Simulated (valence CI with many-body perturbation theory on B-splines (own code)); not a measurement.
# Lv⁶⁷⁺ in brief

Computed by valence CI with perturbative core correlation (CI+MBPT): three valence electrons over a frozen Dirac-Fock core [Kr] 4d10, radial functions for each j: 7 s, 7 p, 7 d, 7 f, 4 g, 2 h, with the one-electron correlation potential Σ1, the two-electron term Σ2, the three-electron term Σ3, Breit, model QED; selected CI, second order for the rest, scaled by the run's own slope (own B-spline code, finite nucleus).

No measured spectrum was set against this ion. As an estimate, large intervals hold to a few tenths of a per cent, small ones and those within an open d or f shell to about a per cent. The list stops below the first excitations out of the core. Only levels of the ground parity were solved; by the run's estimate the other parity begins above the list, which can be wrong where configurations are misplaced. The start configuration was taken from a lighter ion of the sequence.

Levels are named by their leading jj configuration (3d3/2^4 stands for four electrons in 3d with j = 3/2), which in mixed levels can hold well under half, so a name can repeat and another be missing.

Rates and lifetimes use the calculated energies. Strong lines usually hold to 10 to 20 %, long lifetimes can be off by a factor of two.

Task: What is the ground level?

Result: (4f5/2^3) J=9/2, composition 53 % 4f3 4I° + 37 % 4f3 2H° + 8 % 4f3 2G°, g = 0.823.

Task: What is the ionisation energy?

Result: 4657.7 eV.

Task: Name the longest-lived excited levels whose lifetime is computed, and their main decay.

Result: (4f5/2^3) J=5/2 at 146060 cm⁻¹ lives 27.1 ms, mostly by M1 to (4f5/2^3) J=3/2; (4f5/2^2 4f7/2) J=15/2 at 531150 cm⁻¹ lives 3.06 ms, mostly by M1 to (4f5/2^2 4f7/2) J=13/2. The lifetime of (4f5/2^3) J=3/2 is too uncertain to give, and may be longer.

Task: How well does LS coupling describe the low levels?

Result: Among the lowest 20 levels the leading LS term, summed over configurations, holds 51 % on average. For single configurations the figures are 51 % in LS and 99 % in jj coupling. Terms mix most in the J = 3/2 level at 499100 cm⁻¹, where the leading one holds 34 %.

Timing: the calculation behind this needed 37 s of wall time on one thread of Intel Xeon at 2.3 GHz. The host was shared with other jobs, which can slow a run.
